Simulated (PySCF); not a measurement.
SiGeH6O2

SiGeH6O2 is a small molecule, neutral, singlet. The structure, one conformer, was relaxed in the gas phase by PBE0-D3(BJ)/def2-SVP. No frequency run checks that it is a minimum.

SMILES: O[SiH](O)[GeH3]

Coordinates in Å:
```
Si1    -0.599   -0.252    0.121
Ge2     1.573    0.667    0.291
O3     -1.549    1.013   -0.397
O4     -0.536   -1.510   -0.971
H5     -1.140   -0.798    1.410
H6      2.557   -0.367    0.873
H7      2.084    1.095   -1.096
H8      1.572    1.900    1.213
H9     -2.495    0.860   -0.479
H10    -1.157   -2.232   -0.843
```

Shieldings: GIAO PBE0/pcSseg-2. Shifts are against computed references at the same level: H TMS (σ 31.24 ppm), Si TMS (σ 341.3 ppm). Core levels by delta-SCF with SCAN, pcX-2 on the ionised atom and pcseg-1 elsewhere, spin-free X2C (2p3/2 is the spin-free 2p value less a third of a first-order spin-orbit splitting); from the vacuum level, for chosen atoms.

Task: Give the NMR and core-level values of the distinct atoms.

Result: 
| atoms | bonded to | σ (ppm) | δ (ppm) | core level (eV) |
| --- | --- | --- | --- | --- |
| Si1 | 1 Ge + 2 O + 1 H | 344.8 | -3.5 | 2p3/2 107.57 |
| Ge2 | 1 Si + 3 H | 1690.3 | - | - |
| O3 | 1 Si + 1 H | 251.5 | - | 1s 538.60 |
| O4 | 1 Si + 1 H | 253.1 | - | 1s 538.62 |
| H5 | 1 Si | 25.37 | 5.87 | - |
| H6 H7 H8 | 1 Ge | 27.81 | 3.44 | - |
| H9 | 1 O | 29.27 | 1.97 | - |
| H10 | 1 O | 28.96 | 2.29 | - |

Values are those of this one static structure, with the three H of a rotating XH3 group averaged; atoms that internal rotation interchanges would show their mean in an NMR spectrum.

Task: By CAM-B3LYP/def2-SVPD (TDDFT singlets, Tamm-Dancoff triplets, ionisation by delta-SCF), where does absorption start, and what does vertical ionisation take?

Result: The lowest singlet lies at 6.77 eV (f 0.026), the strongest of the first 6 at 8.18 eV (f 0.205), the lowest triplet at 6.19 eV; vertical ionisation takes 10.27 eV.

Shieldings and excitations lack spin-orbit coupling, which matters at and next to atoms heavier than Zn.

The 3 runs behind this took 75 s in all, one thread each of Arm Neoverse V2 on a shared host, launched as `OMP_NUM_THREADS=1 python cluster_run.py task.json out`.
